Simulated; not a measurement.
Spin states of [H9Si4]+, started from a rough xTB geometry. Each multiplicity (1, 3) was relaxed separately from this start (or a copy with other small noise):

```xyz
13

Si     2.4851     1.5636    -0.1667
Si     1.2348    -0.4668    -0.1901
Si    -0.7492    -1.3756     0.6266
Si    -2.6603    -0.1810    -0.0982
H      3.8032     1.3194    -0.7265
H      2.5243     2.0195     1.1552
H      1.7176     2.4313    -1.0864
H      1.9323    -1.3529    -1.0731
H     -0.6805    -2.7679     0.2483
H     -0.5286    -1.3397     2.0633
H     -3.8276    -0.4262     0.7533
H     -2.2997     1.2141    -0.0371
H     -2.9513    -0.6378    -1.4686
```

Charge 1. Energies are electronic, without zero-point terms. Only these multiplicities were tried. The multiplicity alone is fixed; the spatial state is the one that the search reached.

Give the order of the spin states from PBE0/def2-TZVP (unrestricted).

Singlet < triplet. The singlet lies lowest; the triplet follows 47.7 kcal/mol above it.

```
state    ΔE (kcal/mol)  <S²>  point group                                bonding  Hessian
-------  -------------  ----  -----------  -------------------------------------  -------
singlet            0.0  0.00           C1  formed Si–H (bonds: 10 H–Si, 3 Si–Si)  minimum
triplet           47.7  2.01           C1                             same bonds  minimum
```

- singlet: Distances (Å): Si1–Si2 2.362, Si1–H5 1.480, Si1–H6 1.480, Si1–H7 1.479, Si2–Si3 2.334, Si2–H8 1.484, Si2–H12 1.681, Si3–Si4 2.316 (the first ones only); angles (°): Si2–Si1–H5 104.1, Si2–Si1–H6 105.4, Si2–Si1–H7 107.0, H5–Si1–H6 112.8, H5–Si1–H7 113.5, H6–Si1–H7 113.2, Si1–Si2–Si3 125.9, Si1–Si2–H8 120.6 (the first ones only).
- triplet: Bond lengths (Å): Si1–Si2 2.419, Si1–H5 1.485, Si1–H6 1.477, Si1–H7 1.479, Si2–Si3 2.395, Si2–H8 1.488, Si3–Si4 2.409, Si3–H9 1.480 (the first ones only); angles (°): Si2–Si1–H5 99.5, Si2–Si1–H6 106.3, Si2–Si1–H7 107.1, H5–Si1–H6 114.1, H5–Si1–H7 114.1, H6–Si1–H7 114.1, Si1–Si2–Si3 93.4, Si1–Si2–H8 116.1 (the first ones only).

singlet: On the way the run lingered on a plateau 13.7 kcal/mol above its end.
triplet: On the way the run lingered on a plateau 4.36 kcal/mol above its end.
